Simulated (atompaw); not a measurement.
## Cutoff test, fluorine (F), PAW (atompaw)

```json
{
 "Element": "fluorine (F)",
 "Generator": "atompaw 4.2.0.5",
 "Type": "PAW",
 "Functional": "LDA (PW92)",
 "Relativity": "non-relativistic",
 "Frozen core": "[He]",
 "Valence charge": "7",
 "Reference configuration": "2s2 2p3.5 (charge +1.5)",
 "Partial waves": "2s (bound): rc 0.80 bohr; 2s channel at -3.3 Ry: rc 0.80 bohr; 2p (bound): rc 1.60 bohr; 2p channel at -1.2 Ry: rc 1.60 bohr; 3d channel at 0.4 Ry: rc 1.40 bohr",
 "Local potential": "troulliermartins scheme with l = 3 at 0 Ry, radius 1.25 bohr",
 "Core correction": "smooth core density matched at 0.90 bohr",
 "Augmentation charge": "sinc compensation charge, radius 1.40 bohr; PAW radius 1.60 bohr; waves and projectors: custom rrkj vanderbiltortho"
}
```

The pseudo-atom Hamiltonian at the reference potential is diagonalised in spherical Bessel functions j_l(qr) that vanish at 20 bohr, with q² up to the cutoff. All-electron valence levels (Ry): 2s -4.1823, 2p -2.8219.

Task: How do the lowest levels (Ry) of each channel move with the cutoff, and are there ghosts?

Result:

```csv
cutoff (Ry),s #1,p #1,p #2,d #1,d #2,f #1,f #2,Σ f·Δε (mRy)
8,-3.9031,-2.4092,-0.4493,-0.2968,-0.1525,-0.1373,-0.0320,2002.7
10,-4.0224,-2.5760,-0.4672,-0.2978,-0.1530,-0.1373,-0.0321,1180.4
15,-4.1405,-2.7667,-0.4938,-0.2989,-0.1537,-0.1373,-0.0321,276.7
21,-4.1777,-2.8088,-0.5058,-0.2996,-0.1541,-0.1373,-0.0321,55.0
25,-4.1806,-2.8184,-0.5135,-0.2998,-0.1542,-0.1373,-0.0321,15.5
30,-4.1815,-2.8212,-0.5216,-0.2999,-0.1543,-0.1373,-0.0321,4.1
40,-4.1816,-2.8215,-0.5346,-0.3001,-0.1544,-0.1373,-0.0321,2.6
50,-4.1818,-2.8218,-0.5390,-0.3001,-0.1544,-0.1373,-0.0321,1.3
55,-4.1819,-2.8218,-0.5392,-0.3001,-0.1544,-0.1373,-0.0321,1.0
60,-4.1819,-2.8218,-0.5392,-0.3001,-0.1544,-0.1373,-0.0321,0.9
80,-4.1819,-2.8219,-0.5394,-0.3001,-0.1544,-0.1373,-0.0321,0.8
400,-4.1823,-2.8219,-0.5394,-0.3001,-0.1544,-0.1373,-0.0321,0.0
```

Result: no extra level below or beside the all-electron valence levels (s, p, d, f tested); 10 mRy is reached at 30 Ry and 1 mRy at 60 Ry.

Run time: the atompaw run behind this took 1.1 s of wall time on one thread (processor not recorded).
